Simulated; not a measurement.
Reactions of `OC[SiH2]S`.

Isolated molecules relaxed with PBE0-D4/def2-TZVP; ΔE leaves out vibrations. CCSD(T)/CBS adds triple-zeta CCSD(T) − MP2 to the extrapolated MP2 energy (def2 sets, frozen cores). This one scheme is used for every species. Functionals use def2-TZVPP. def2 core potentials past Kr. For Ga, Se, Sn outer-core shells are correlated without core-valence functions, which leaves a few kJ/mol of doubt a bond. Scalar relativity is left out up to krypton. One conformer a species, not always the lowest. Close contacts that the SMILES don't draw, and that count in the energies: O···B 1.68 Å in `BCO`.

```
                                                                    reaction  CCSD(T)/CBS(def2) (eV)
                                              `OC[SiH2]S` → CH₃OH + `[SiH]S`                    1.57
`OC[SiH2]S` + `C#[C][SnH]([CH3])[F]` → `C#C[SiH2]CO` + `[CH3][SnH]([F])[SH]`                   -0.28
                                              `OC[SiH2]S` → `OCS` + `[SiH2]`                    3.40
                                                   `OC[SiH2]S` → `CS[SiH2]O`                       ?
                   `OC[SiH2]S` + `FB(Cl)[SeH]` → `OC[SiH2][SeH]` + `FB(S)Cl`                   -0.07
      `OC[SiH2]S` + `[F][Ga]([SH])[SH]` → `OC[SiH2]F` + `[SH][Ga]([SH])[SH]`                   -0.82
                                 `OC[SiH2]S` + `BC=C` → `C=C[SiH2]S` + `BCO`                       ?
                             `OC[SiH2]S` + `BC(B)C` → `BC(C)[SiH2]S` + `BCO`                   -0.07
                                 `OC[SiH2]S` + `O=CO` → `O=COC[SiH2]S` + H₂O                   -0.12
   `OC[SiH2]S` + `C[CH2][SnH]([F])[Cl]` → `OC[SiH](S)Cl` + `C[CH2][SnH2][F]`                       ?
```

(1) Fill in the missing values. (Estimate.)

Largest T1 diagnostic: 0.016, for `[SiH]S`.

Results:

(1) The program gave: `OC[SiH2]S` → `CS[SiH2]O`: -1.62 eV; `OC[SiH2]S` + `BC=C` → `C=C[SiH2]S` + `BCO`: +0.06 eV; `OC[SiH2]S` + `C[CH2][SnH]([F])[Cl]` → `OC[SiH](S)Cl` + `C[CH2][SnH2][F]`: +0.04 eV.

Wall-clock times of runs on species here (3 to 14 atoms): PBE0-D4/def2-TZVPP single point (26 runs), 0.2 to 5.5 s each on 2 to 4 threads, plus one NVIDIA H100 GPU for one of the runs; PBE0-D4/def2-TZVP vibrational analysis (23 runs), 0.8 s to 4.2 min each on 2 to 4 threads. They ran on various AMD EPYC, Arm Neoverse and Intel Xeon processors (where recorded). Some hosts and some GPUs were shared with other jobs. The program was a development build.
